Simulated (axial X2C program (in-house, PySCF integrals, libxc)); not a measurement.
## PaF⁺: the levels of the configuration f1 s1 d(πδ)1

Computed with an in-house all-electron X2C program for linear molecules (integrals from PySCF): two-component X2C with atomic mean-field Coulomb and Gaunt terms, basis Pa dyall-v3z, F dyall-v3z (cores contracted in-house). Orbitals come from Hartree–Fock averaged over the configuration Pa f1 s1 d(πδ)1; CI then distributes these electrons over the f, s, d(πδ) shells of Pa.

R = 2.001 Å (near the minimum of the configuration average).

Active spinors (ω > 0):

```json
{"shell": "f", "ω": "5/2", "ε (eV)": "-2.22", "character": "100% Pa f"}
{"shell": "f", "ω": "3/2", "ε (eV)": "-2.14", "character": "98% Pa f"}
{"shell": "f", "ω": "1/2", "ε (eV)": "-2.07", "character": "91% Pa f, 6% Pa d"}
{"shell": "f", "ω": "7/2", "ε (eV)": "-1.72", "character": "100% Pa f"}
{"shell": "f", "ω": "5/2", "ε (eV)": "-1.71", "character": "99% Pa f"}
{"shell": "f", "ω": "1/2", "ε (eV)": "-1.53", "character": "93% Pa f, 3% Pa d"}
{"shell": "f", "ω": "3/2", "ε (eV)": "-1.26", "character": "92% Pa f, 4% Pa d"}
{"shell": "s", "ω": "1/2", "ε (eV)": "-8.46", "character": "81% Pa s, 15% Pa d"}
{"shell": "d(πδ)", "ω": "3/2", "ε (eV)": "-5.09", "character": "98% Pa d"}
{"shell": "d(πδ)", "ω": "5/2", "ε (eV)": "-4.83", "character": "98% Pa d"}
{"shell": "d(πδ)", "ω": "1/2", "ε (eV)": "-4.57", "character": "80% Pa d, 9% Pa p, 7% Pa f"}
{"shell": "d(πδ)", "ω": "3/2", "ε (eV)": "-4.30", "character": "83% Pa d, 9% Pa f, 4% Pa p"}
```

Lowest levels of this model:

| Ω | energy (cm⁻¹) | g∥ | configuration |
| --- | --- | --- | --- |
| 7/2 | 0 | 4.29 | 98% f1 s1 d(πδ)1 |
| 9/2 | 1824 | 8.35 | 97% f1 s1 d(πδ)1 |
| 5/2 | 2380 | 2.44 | 90% f1 s1 d(πδ)1 |
| 1/2 | 2928 | 1.63 | 92% f1 s1 d(πδ)1 |
| 3/2 | 3505 | 3.08 | 84% f1 s1 d(πδ)1 + 8% f1 d(πδ)2 |
| 7/2 | 3746 | 6.33 | 90% f1 s1 d(πδ)1 + 6% f1 d(πδ)2 |
| 1/2 | 3825 | 0.05 | 89% f1 s1 d(πδ)1 |
| 3/2 | 4011 | 1.61 | 80% f1 s1 d(πδ)1 + 8% s1 d(πδ)2 |
| 5/2 | 4221 | 4.48 | 59% f1 s1 d(πδ)1 + 21% f1 d(πδ)2 |
| 11/2 | 4612 | 12.18 | 97% f1 s1 d(πδ)1 |
| 1/2 | 5091 | 1.26 | 72% f1 s1 d(πδ)1 + 16% f2 s1 |
| 9/2 | 5179 | 9.89 | 82% f1 s1 d(πδ)1 + 12% f1 d(πδ)2 |
| 7/2 | 5459 | 6.14 | 73% f1 s1 d(πδ)1 + 13% f1 d(πδ)2 |
| 3/2 | 5476 | 1.61 | 48% f1 s1 d(πδ)1 + 27% f1 s2 |
| 5/2 | 5558 | 3.76 | 58% f1 s1 d(πδ)1 + 20% f2 s1 |
| 9/2 | 5571 | 6.74 | 82% f1 d(πδ)2 + 12% f1 s1 d(πδ)1 |
| 3/2 | 5631 | 3.84 | 74% f1 s1 d(πδ)1 + 14% f2 s1 |
| 5/2 | 5893 | 4.12 | 66% f1 s1 d(πδ)1 + 13% f1 d(πδ)2 |
| 1/2 | 6032 | 0.96 | 79% f1 s1 d(πδ)1 + 11% f2 s1 |
| 7/2 | 6319 | 6.60 | 66% f1 s1 d(πδ)1 + 22% f1 d(πδ)2 |
| 9/2 | 6819 | 9.79 | 90% f1 s1 d(πδ)1 + 6% f2 s1 |
| 13/2 | 7858 | 15.99 | 97% f1 s1 d(πδ)1 |
| 11/2 | 8334 | 10.24 | 92% f1 d(πδ)2 + 7% f2 d(πδ)1 |
| 11/2 | 9504 | 13.70 | 96% f1 s1 d(πδ)1 |
| 13/2 | 10996 | 14.19 | 91% f1 d(πδ)2 + 7% f2 d(πδ)1 |
| 11/2 | 11236 | 13.14 | 42% f1 s1 d(πδ)1 + 33% f1 d(πδ)2 |
| 13/2 | 14170 | 14.83 | 88% f1 d(πδ)2 + 6% f2 s1 |
| 15/2 | 14330 | 17.98 | 91% f1 d(πδ)2 + 9% f2 d(πδ)1 |
| 13/2 | 16555 | 14.51 | 89% f1 d(πδ)2 + 7% f2 s1 |

g∥ is the magnitude of 2⟨Lz + ge Sz⟩ for the +Ω component.

Task: From Ω and g∥ of the lowest level, whose 2⟨Lz + ge Sz⟩ is positive, find ⟨Sz⟩ and ⟨Lz⟩ (ge = 2.0023).

Result: Ω = ⟨Lz⟩ + ⟨Sz⟩ = 7/2 and ⟨Lz⟩ + ge⟨Sz⟩ = 2.145, so ⟨Sz⟩ = -1.35 and ⟨Lz⟩ = 4.85.

Occupations of the active spinors in the lowest level by ω, shell by shell in order of energy: -7/2: 0.00; -5/2: 0.00 0.00 0.00; -3/2: 0.00 0.00 0.00 0.00; -1/2: 0.00 0.00 0.99 0.01; 1/2: 0.00 0.00 0.00 0.00; 3/2: 0.01 0.00 0.98 0.01; 5/2: 0.99 0.01 0.00; 7/2: 0.00. The leading determinant has weight 0.96 among 143.

This point took 3.8 s on 1 thread of Arm Neoverse N1, on a shared host.

Dynamic correlation is missing, so gaps between terms are too wide and other configurations may lie lower; the lowest level listed is that of this model, not necessarily the ground state. At most 4 roots were kept for each Ω > 0 (twice that for Ω = 0) within 2.2 eV of the lowest, so higher up levels can be missing between those listed; levels with Ω > 0 are doubly degenerate and listed once, Ω = 0 levels singly. Some active spinors are only partly of the character that their shell is named for, so the shell names and counts are nominal.
